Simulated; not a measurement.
U+, 91 electrons, occupied as [Xe] 4f14 5d10 5f3 6p6 7s2 6d2 (not the ground configuration).

Calculated with a radial shooting solver on a logarithmic mesh with Libxc functionals: scalar-relativistic Kohn-Sham, r2SCAN, spin-polarised, spherical densities, finite nucleus; open shells are filled with parallel spins first (spin-orbit coupling, left out, can overturn this in heavy ions); meta-GGA in the generalised Kohn-Sham scheme; Fermi nuclear charge, rms radius 5.8571 fm.

Energy parts (eV):
| part | energy |
|---|---|
| total | -760857.09 |
| kinetic | 893588.01 |
| electron-nucleus | -1923520.38 |
| Hartree | 281904.10 |
| exchange-correlation | -12828.83 |

Orbitals (lengths in bohr, moments of r in powers of bohr; r(max) is where P^2 peaks):
| orbital | occ. | eigenvalue (eV) | <r^2> | r(max) |
|---|---|---|---|---|
| 1s down | 1 | -116067.2 | 0.0002620 | 0.008129 |
| 1s up | 1 | -116067.2 | 0.0002620 | 0.008129 |
| 2s up | 1 | -21752.23 | 0.003912 | 0.04830 |
| 2s down | 1 | -21752.17 | 0.003912 | 0.04830 |
| 2p up | 3 | -18083.78 | 0.003497 | 0.04127 |
| 2p down | 3 | -18083.73 | 0.003497 | 0.04127 |
| 3s up | 1 | -5518.971 | 0.02502 | 0.1366 |
| 3s down | 1 | -5518.544 | 0.02502 | 0.1366 |
| 3p up | 3 | -4496.733 | 0.02684 | 0.1394 |
| 3p down | 3 | -4496.287 | 0.02683 | 0.1394 |
| 3d up | 5 | -3604.876 | 0.02238 | 0.1141 |
| 3d down | 5 | -3604.514 | 0.02238 | 0.1141 |
| 4s up | 1 | -1426.704 | 0.1156 | 0.3044 |
| 4s down | 1 | -1426.460 | 0.1156 | 0.3044 |
| 4p up | 3 | -1091.465 | 0.1347 | 0.3251 |
| 4p down | 3 | -1091.296 | 0.1347 | 0.3251 |
| 4d up | 5 | -751.4577 | 0.1473 | 0.3283 |
| 4d down | 5 | -751.2507 | 0.1473 | 0.3284 |
| 4f up | 7 | -391.7469 | 0.1474 | 0.2861 |
| 4f down | 7 | -391.3482 | 0.1473 | 0.2862 |
| 5s up | 1 | -330.4502 | 0.5007 | 0.6350 |
| 5s down | 1 | -329.0595 | 0.4987 | 0.6340 |
| 5p up | 3 | -227.3772 | 0.6342 | 0.7044 |
| 5p down | 3 | -225.4590 | 0.6309 | 0.7030 |
| 5d up | 5 | -117.0455 | 0.8798 | 0.7956 |
| 5d down | 5 | -114.5763 | 0.8743 | 0.7938 |
| 6p up | 3 | -36.6873 | 3.463 | 1.585 |
| 6p down | 3 | -34.0162 | 3.493 | 1.587 |
| 5f up | 3 | -17.5397 | 2.176 | 1.039 |
| 5f down | 0 | -14.5977 | 2.216 | 1.034 |
| 6d up | 2 | -11.8175 | 7.465 | 2.147 |
| 7s up | 1 | -11.5785 | 12.92 | 3.091 |
| 7s down | 1 | -10.3819 | 14.71 | 3.254 |
| 6d down | 0 | -9.6343 | 8.399 | 2.175 |

The highest occupied level is 7s down at -10.382 eV. The configuration is held as typed, so some empty levels lie below it. Spin moment in Bohr magnetons: 5. The electron density at the nucleus is 6.761e+06 e/bohr^3 (large components only). The spin density at the nucleus is 6.19 e/bohr^3 (1s 0.21, 2s -1.87, 3s -9.81, 4s 15.07, 5s -46.61, 7s 49.21). The density falls to 0.001 e/bohr^3 at r = 4.98 bohr. Summed over all electrons, <r^2> = 88.57 bohr^2, which gives a Langevin (diamagnetic) susceptibility term of -70.1 x 10^-6 cm^3/mol.

The run behind this took 0.29 s (wall time) on one thread (processor not recorded).
